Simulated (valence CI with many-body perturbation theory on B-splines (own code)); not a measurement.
# From CI to CI+MBPT in At79+

Computed by relativistic CI+MBPT: four valence electrons over a frozen Dirac-Fock core [He], radial functions for each j: 11 s, 11 p, 9 d, 7 f, 5 g, 2 h, 1 i, with the one-electron correlation potential Σ1, the two-electron term Σ2, the three-electron term Σ3, Breit, model QED; selected CI, second order for the rest (own B-spline code, finite nucleus).

No measured spectrum was set against this ion. As an estimate, large intervals hold to a few tenths of a per cent, small ones and those within an open d or f shell to about a per cent. Among the levels kept, up to 270 cm⁻¹ of a level comes from second order outside the variational space, and about a tenth of that is noise between levels of different J, which matters for small intervals.

Each rung adds one term. CI alone is the Dirac-Coulomb CI over the frozen core; QED comes last and gives the full result, which names the levels. Energies are above (2s^2 2p1/2^2) J=0 on the same rung, in Ry.

Levels are named by their leading jj configuration (3d3/2^4 stands for four electrons in 3d with j = 3/2), which in mixed levels can hold well under half, so a name can repeat and another be missing. Letters in brackets count levels of one name in rising energy.

```csv
Level,CI alone
(2s^2 2p1/2 2p3/2) J=1,202.01
(2s^2 2p1/2 2p3/2) J=2,204.25
(2s 2p1/2^2 2p3/2) J=2,230.84
(2s 2p1/2^2 2p3/2) J=1,238.30
(2s^2 2p3/2^2) J=2,408.27
(2s^2 2p3/2^2) J=0,412.92
(2s 2p1/2 2p3/2^2) J=2 [a],430.10
(2s 2p1/2 2p3/2^2) J=3,435.01
(2s 2p1/2 2p3/2^2) J=0,438.79
(2s 2p1/2 2p3/2^2) J=1 [a],441.48
(2s 2p1/2 2p3/2^2) J=2 [b],442.87
(2s 2p1/2 2p3/2^2) J=1 [b],442.35
(2p1/2^2 2p3/2^2) J=2,472.27
(2p1/2^2 2p3/2^2) J=0,477.07
(2s 2p3/2^3) J=2,641.29
(2s 2p3/2^3) J=1,648.69
```

Problem. What do these energies become with core correlation, Breit and QED?

Solution. (2s^2 2p1/2 2p3/2) J=1 199.41 (-2.601); (2s^2 2p1/2 2p3/2) J=2 200.71 (-3.535); (2s 2p1/2^2 2p3/2) J=2 227.60 (-3.246); (2s 2p1/2^2 2p3/2) J=1 235.42 (-2.876); (2s^2 2p3/2^2) J=2 402.81 (-5.452); (2s^2 2p3/2^2) J=0 408.50 (-4.417); (2s 2p1/2 2p3/2^2) J=2 [a] 424.60 (-5.505); (2s 2p1/2 2p3/2^2) J=3 428.02 (-6.993); (2s 2p1/2 2p3/2^2) J=0 434.10 (-4.695); (2s 2p1/2 2p3/2^2) J=1 [a] 436.10 (-5.385); (2s 2p1/2 2p3/2^2) J=2 [b] 436.61 (-6.264); (2s 2p1/2 2p3/2^2) J=1 [b] 437.05 (-5.308); (2p1/2^2 2p3/2^2) J=2 466.40 (-5.871); (2p1/2^2 2p3/2^2) J=0 472.25 (-4.817); (2s 2p3/2^3) J=2 633.36 (-7.938); (2s 2p3/2^3) J=1 641.10 (-7.594).

Problem. How does the ionisation energy move along the ladder, and which term matters most?

Solution. CI alone 25648, + Σ1 25649, + Σ2 25649, + Σ3 25648, + Breit 25582, + QED 25580 eV. The largest step is Breit, -66 eV. NIST lists 25580 ± 140 eV (theoretical).

Cost: the run behind this took 3.3 min of wall time on one thread of Arm Neoverse V2. The host was shared with other jobs, which can slow a run.
